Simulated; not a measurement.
Harmonic frequencies (cm⁻¹) at PBE0-D4/def2-TZVP from the program: 95, 125, 172, 240, 272, 337, 445, 490, 535, 598, 891, 982, 1081, 1095, 1173, 1307, 1364, 1400, 1471, 1488, 1791, 1800, 2997, 3017, 3079, 3117, 3785.

Each molecule was computed in one conformer, which needn't be the lowest.

(1) Which molecule is it?
A. `OC[CH2][InH2]`
B. `C[CH2][InH][OH]`
C. `C[CH](O)[InH2]`
D. `C[O][InH][CH3]`

Results:

(1) C.

Wall-clock times of runs on species here: PBE0-D4/def2-TZVP vibrational analysis (4 runs), 89 s to 2.6 min each. They ran on 4 threads of Arm Neoverse V2 or Intel Xeon Platinum 8559C. Shared hosts; development build.
